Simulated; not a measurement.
Isolated molecules relaxed with PBE0-D4/def2-TZVP; ΔE leaves out vibrations. CBS: MP2 limit from def2 TZ/QZ plus the TZ coupled-cluster correction, frozen cores. This one scheme is used for every species. DFT in def2-TZVPP. B3LYP here is the variant with VWN-RPA as its local correlation; programs differ in this. Triplets are unrestricted, without spin–orbit coupling. For Ge outer-core shells are correlated without core-valence functions, which leaves a few kJ/mol of doubt a bond. Scalar relativity is left out up to krypton. Each species was taken in one conformer, which may not be the lowest.

Consider the formal loss of a carbene: `C[S][Ge][OH]` → `[CH2]` (triplet) + `[OH][Ge][SH]`.

| level | ΔE (kcal/mol) | difference from CCSD(T)/CBS |
| --- | --- | --- |
| PBE-D4 | 103.1 | 1.9 |
| r2SCAN-D4 | 95.8 | -5.4 |
| PBE0-D4 | 100.6 | -0.6 |
| B3LYP-D4 | 99.4 | -1.8 |
| ωB97X-V | 103.2 | 2.0 |
| ωB97M-V | 101.2 | 0.0 |
| B2PLYP | 98.7 | -2.5 |
| PBE | 101.6 | 0.4 |
| r2SCAN | 95.4 | -5.8 |
| PBE0 | 99.2 | -2.0 |
| B3LYP | 96.8 | -4.4 |
| HF/def2-TZVPP | 64.7 | -36.5 |
| MP2/def2-TZVPP | 101.5 | 0.3 |
| SCS-MP2/def2-TZVPP | 101.4 | 0.2 |
| CCSD/def2-TZVPP | 94.8 | -6.4 |
| CCSD(T)/def2-TZVPP | 97.9 | -3.3 |
| HF/def2-QZVPP | 64.6 | -36.6 |
| MP2/def2-QZVPP | 103.4 | 2.2 |
| SCS-MP2/def2-QZVPP | 103.6 | 2.4 |
| HF/CBS(def2) | 64.6 | -36.6 |
| MP2/CBS(def2) | 104.8 | 3.6 |
| CCSD/CBS(def2) | 98.1 | -3.1 |
| CCSD(T)/CBS | 101.2 | 0 |

Largest T1 diagnostic among the species: 0.015.

From PBE to PBE0 (25 % exact exchange), in def2-TZVPP and without D4, ΔE moves by −2.3 kcal/mol. The D4 term adds +2.5 kcal/mol with B3LYP and +1.3 kcal/mol with PBE0; it sums over pairs of atoms, weighted by their polarisabilities, and B3LYP, whose exchange is more repulsive, gets the larger term. In def2-TZVPP, CCSD(T) changes the Hartree–Fock value by +33.2 kcal/mol (the triples alone add +3.1 kcal/mol) and MP2 changes it by +36.9 kcal/mol.

CCSD(T)/CBS has its own doubt, a few kJ/mol and more with outer-core shells, so smaller differences from it don't rank the levels.

Wall-clock times of runs on species here (3 to 8 atoms): PBE-D4/def2-TZVPP single point (3 runs), 0.5 to 4.2 s each on 2 threads; B3LYP-D4/def2-TZVPP single point (3 runs), 0.66 to 9.5 s each on 2 threads; B97M-V/def2-TZVPP single point (2 runs), 1.1 to 6.5 s each on 2 threads; wB97M-V/def2-TZVPP single point (3 runs), 1.6 to 20 s each on 2 threads; CCSD(T)/def2-QZVPP single point (2 runs), 5.5 to 15 s each on 2 threads, plus one NVIDIA H100 GPU for one of the runs; PBE0-D4/def2-TZVP vibrational analysis (2 runs), 1.9 to 52 s each on 2 threads. The processor was AMD EPYC 7R13 (where recorded). Some hosts and some GPUs were shared, and the program was a development build.
